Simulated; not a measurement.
**Nudged elastic band run: CH3BClFO**

The input (input.yaml):

```yaml
crystal:
  periodic: [false, false, false]
  atoms:
    - { symbol: B, position_ang: [-0.341079, 1.341729, 0.170151] }
    - { symbol: O, position_ang: [0.533739, 0.320005, 0.396025] }
    - { symbol: C, position_ang: [0.259569, -0.976649, -0.019108] }
    - { symbol: F, position_ang: [0.555962, -1.813801, 0.993534] }
    - { symbol: Cl, position_ang: [1.282414, -1.374965, -1.444012] }
    - { symbol: H, position_ang: [-1.402739, 1.115105, -0.384729] }
    - { symbol: H, position_ang: [0.006643, 2.435924, 0.555864] }
    - { symbol: H, position_ang: [-0.802409, -1.104347, -0.323525] }
basis:
  gaussian: { orbitals: def2-SVP }
hamiltonian:
  xc: pbe
  dispersion: d4
neb:
  order_check: false
  images: 7
  f_tol: 0.03
  max_iterations: 53
  initial_path: idpp
  final_atoms:
    - { symbol: B, position_ang: [-0.34170578, 1.34490926, 0.16916376] }
    - { symbol: O, position_ang: [0.55659529, 0.33275218, 0.34209442] }
    - { symbol: C, position_ang: [0.26458226, -0.97371885, -0.0267654] }
    - { symbol: F, position_ang: [0.56482731, -1.78141043, 1.00999146] }
    - { symbol: Cl, position_ang: [1.26522406, -1.42802497, -1.44933697] }
    - { symbol: H, position_ang: [0.02361224, 2.4454739, 0.51883883] }
    - { symbol: H, position_ang: [-1.43872093, 1.10403739, -0.30675489] }
    - { symbol: H, position_ang: [-0.80231444, -1.10101748, -0.31303122] }
```

Command:

```bash
$ dft run input.yaml --threads 1 --pin off --max-ram 2048MiB --backend cpu --events-out ev --progress --plain --runs-dir out
```

Output, in part (warnings, iteration lines, the closing report on the highest movable image, with atoms numbered from 0):

```
NEB end point (image 0): max|allowed force component| = 1.234e-2 eV/Å (the criterion of neb.relax_end_points is 1.000e-2)
NEB end point (image 8): max|allowed force component| = 1.341e-2 eV/Å (the criterion of neb.relax_end_points is 1.000e-2)
NEB iter   1: max|band force component| = 1.137e0 eV/Å  barrier→ = 0.7646 eV  barrier← = 0.7648 eV  Δτ_max = 0.1142 Å  (235 SCF iters)
NEB iter   2: max|band force component| = 6.884e-1 eV/Å  barrier→ = 0.6773 eV  barrier← = 0.6775 eV  Δτ_max = 0.2000 Å  (200 SCF iters)
NEB iter   3: max|band force component| = 1.595e0 eV/Å  barrier→ = 0.6470 eV  barrier← = 0.6472 eV  Δτ_max = 0.1044 Å  (225 SCF iters)
NEB iter   4: max|band force component| = 9.483e-1 eV/Å  barrier→ = 0.6116 eV  barrier← = 0.6118 eV  Δτ_max = 0.1027 Å  (203 SCF iters)
NEB iter   5: max|band force component| = 8.467e-1 eV/Å  barrier→ = 0.5650 eV  barrier← = 0.5652 eV  Δτ_max = 0.1024 Å  (198 SCF iters)
NEB iter   6: max|band force component| = 4.628e-1 eV/Å  barrier→ = 0.5276 eV  barrier← = 0.5278 eV  CI = image 4  Δτ_max = 0.1003 Å  (199 SCF iters)
NEB iter   7: max|band force component| = 3.328e-1 eV/Å  barrier→ = 0.5427 eV  barrier← = 0.5429 eV  CI = image 4  Δτ_max = 0.0994 Å  (202 SCF iters)
NEB iter   8: max|band force component| = 2.399e-1 eV/Å  barrier→ = 0.5407 eV  barrier← = 0.5410 eV  CI = image 4  Δτ_max = 0.0634 Å  (203 SCF iters)
NEB iter   9: max|band force component| = 1.442e-1 eV/Å  barrier→ = 0.5397 eV  barrier← = 0.5399 eV  CI = image 4  Δτ_max = 0.1001 Å  (199 SCF iters)
NEB iter  10: max|band force component| = 1.096e0 eV/Å  barrier→ = 0.5393 eV  barrier← = 0.5395 eV  CI = image 4  Δτ_max = 0.0504 Å  (211 SCF iters)
NEB iter  11: max|band force component| = 4.251e-1 eV/Å  barrier→ = 0.5392 eV  barrier← = 0.5394 eV  CI = image 4  Δτ_max = 0.0996 Å  (192 SCF iters)
NEB iter  12: max|band force component| = 5.245e-2 eV/Å  barrier→ = 0.5389 eV  barrier← = 0.5392 eV  CI = image 4  Δτ_max = 0.0308 Å  (206 SCF iters)
NEB iter  13: max|band force component| = 3.403e-2 eV/Å  barrier→ = 0.5389 eV  barrier← = 0.5391 eV  CI = image 4  Δτ_max = 0.0031 Å  (196 SCF iters)
NEB iter  14: max|band force component| = 1.439e-2 eV/Å  barrier→ = 0.5389 eV  barrier← = 0.5391 eV  CI = image 4  Δτ_max = 0.0000 Å  (337 SCF iters)
Total energy: -19027.53736524 eV, -699.2491008444 hartree
Atom 0 at    -0.354659     1.482674    -0.192912 Å, force     0.005029     0.004818     0.001112 eV/Å
Atom 1 at     0.204703     0.259530    -0.011900 Å, force    -0.011188    -0.011972    -0.000706 eV/Å
Atom 2 at     0.261440    -1.057274     0.238174 Å, force    -0.001148     0.014413     0.000531 eV/Å
Atom 3 at     1.286539    -1.318315     1.081484 Å, force     0.004518    -0.000605     0.003476 eV/Å
Atom 4 at     0.535797    -2.011504    -1.298243 Å, force     0.000766    -0.003007    -0.003776 eV/Å
Atom 5 at    -0.458209     1.906711    -1.330048 Å, force     0.000694    -0.000678     0.001355 eV/Å
Atom 6 at    -0.694935     2.121418     0.789272 Å, force     0.000535    -0.001666    -0.001336 eV/Å
Atom 7 at    -0.688576    -1.440239     0.668371 Å, force     0.000793    -0.001303    -0.000657 eV/Å
Dipole moment:    -0.282334     0.069708     0.154193 e Å
```

The run converged. A vibrational analysis at the climbing image gives 2 clearly imaginary modes (308i, 81i cm⁻¹): a point of higher order, so a lower path passes nearby.

Final band (atoms are numbered from 1 in the order of the input):

| image | path coordinate (Å) | energy (kcal/mol) | dihedral H7–B1–O2–C3 (°) |
| --- | --- | --- | --- |
| 0 | 0.00 | 0.0 | -179 |
| 1 | 0.82 | 0.4 | 180 |
| 2 | 1.64 | 0.8 | 177 |
| 3 | 2.46 | 4.3 | 164 |
| 4 | 3.29 | 12.4 | 78 |
| 5 | 3.89 | 7.3 | 23 |
| 6 | 4.49 | 1.7 | 3 |
| 7 | 5.09 | 0.3 | -1 |
| 8 | 5.70 | 0.0 | 1 |

Time of the run: 6.7 min on 1 thread of Arm Neoverse N1, on a shared host, peak memory 0.27 GiB.
